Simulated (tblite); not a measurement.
Compound: C₆H₁₀OSSi.
Structure used (GFN2-xTB), in Å, numbered top down from 1:
```xyz
19
C6H10OSSi angstrom
C      2.621   -0.282   -0.082
C      1.397   -1.087   -0.350
S      1.345   -2.696   -0.072
C      0.196   -0.373   -0.783
O      0.481    0.859   -1.439
C     -0.110    1.924   -0.883
C     -0.869    1.821    0.213
Si    -0.909    0.047    0.794
C     -2.534   -0.923    0.726
H      3.413   -0.910    0.315
H      2.391    0.515    0.626
H      2.957    0.191   -1.006
H     -0.394   -0.993   -1.463
H      0.105    2.834   -1.427
H     -1.338    2.685    0.645
H     -0.157   -0.228    2.024
H     -3.173   -0.652    1.560
H     -3.084   -0.730   -0.191
H     -2.347   -1.992    0.786
```

All values are computed: GFN2-xTB (tblite) harmonic vibrations without scaling, gas phase. Errors from tens to a few hundred cm⁻¹ against measured bands are possible. Modes of hydrogen on silicon can be 10 to 20 % off. One conformer, not necessarily the lowest.

Harmonic wavenumbers (cm⁻¹): 49.1, 54.2, 106.6, 119.6, 125.3, 144.6, 171.7, 252.2, 298.4, 386.3, 404.9, 446.1, 490.6, 580.5, 615.8, 652.4, 705.9, 748.0, 763.4, 804.4, 817.0, 840.0, 863.3, 883.8, 954.2, 982.1, 998.8, 1038.1, 1078.4, 1178.8, 1210.1, 1250.8, 1278.8, 1313.8, 1364.2, 1377.0, 1450.4, 1460.1, 1464.0, 1472.1, 1597.1, 2225.5, 2930.4, 2981.4, 2999.7, 3030.0, 3037.7, 3052.4, 3054.5, 3061.6, 3143.4.

A = 1625, B = 991.9, C = 703.5 MHz; mass 158.022 u (most abundant isotopes); point group C1, symmetry number 1.

Task: Zero-point energy?

Result: Half the sum of the wavenumbers: 31155 cm⁻¹ = 372.69 kJ/mol.

Task: Give the ideal-gas entropy at 400 K and 1 bar in the rigid-rotor, harmonic-oscillator model (classical rotation).

Result: Translation 178.10, rotation 129.31, vibration 192.03: S = 499.4 J/(mol K).

Task: And Cp and H(400 K) − H(0)?

Result: Cp = 218.75 J/(mol K), of which vibrations give 185.49 (their classical limit is 51 R = 424.0); H(400 K) − H(0) = 52.25 kJ/mol without the zero-point energy, 38.94 from vibrations.

Task: How do the functions run with temperature in this model?

Result: 
```
 T (K)  S (J/(mol K))  Cp (J/(mol K))  H − H(0) (kJ/mol)  G − H(0) (kJ/mol)  ln q(vib)
   150          346.3           109.5              10.97             -40.97       3.80
   250          412.5           154.2              24.13             -79.00       6.92
298.15          441.6           176.1              32.08             -99.57       8.37
   600          600.9           281.4             102.70            -257.82      17.09
   900          727.0           339.4             196.60            -457.69      24.95
```

q(vib) and H(0) count from the zero-point level.

Task: Blend soft modes into free rotors: weight 1/[1 + (100 cm⁻¹/ν̃)⁴] for the oscillator and the rest for a rotor with moment μB/(μ + B), μ = h/(8π²ν), B = 10⁻⁴⁴ kg m². What vibrational entropy results?

Result: 176.25 J/(mol K) in place of 192.03, which changes −T·S at 400 K by +6.31 kJ/mol.

Task: What must be added to the electronic energy to get the Gibbs energy at 400 K and 1 bar?

Result: ZPE + [H(400 K) − H(0)] − T·S = 372.69 + 52.25 − 199.78 = 225.16 kJ/mol.

Hindered rotation and anharmonicity are outside this model. Other conformers, if any are populated, would add a mixing term that is left out. The structure is chiral; the term R ln 2 for an equal mix with its mirror image is left out.

Cost: the GFN2-xTB harmonic vibrations run behind this (19 atoms in its input) took 4.2 s (wall time) on one thread of AMD EPYC. The host was shared with other jobs.
